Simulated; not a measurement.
Values are calculated unless marked as measured or tabulated.
Fractional charge and spin in the 6s shell of astatine: the spin-up occupation runs from 0 to 1 and the spin-down occupation from 0 to 1; the fullest corner is At+, [Xe] 4f14 5d10 6p(up 2, down 2) 6s(up 1, down 1). Level of theory: scalar-relativistic Kohn-Sham, PBE, spin-polarised, spherical densities, finite nucleus; Fermi nuclear charge, rms radius of each element as measured or else 0.836 A^(1/3) + 0.57 fm (a radial shooting solver on a logarithmic mesh with Libxc functionals). Energy (eV) above the fullest corner. The planes named below are the two flat planes that join the four corners, with an edge along up + down = one added electron.

\begin{tabular}{lrrr}
down \ up & 0 & 0.5 & 1 \\ \hline
0 & 76.655 & 53.374 & 32.755 \\
0.5 & 53.374 & 32.963 & 15.132 \\
1 & 32.755 & 15.132 & 0.000 \\
\end{tabular}

Corners above the fullest one (they belong to At2+ and the next ion): (up 1, down 0) 32.755 eV, (up 0, down 1) 32.755 eV, (up 0, down 0) 76.655 eV. With half an added electron in each spin the energy lies 0.208 eV from the planes, and with half an added electron in spin up alone -1.331 eV. The planes are only a guide here: the flat-plane condition holds for ground states with one frontier orbital, while this shell lies below other occupied shells, so the corners above the fullest one are inner-hole states and not the ground states of those ions.

Cost: 6 timed runs behind this took 0.38 to 0.39 s of wall time each (median 0.39 s), on one thread (processor not recorded).
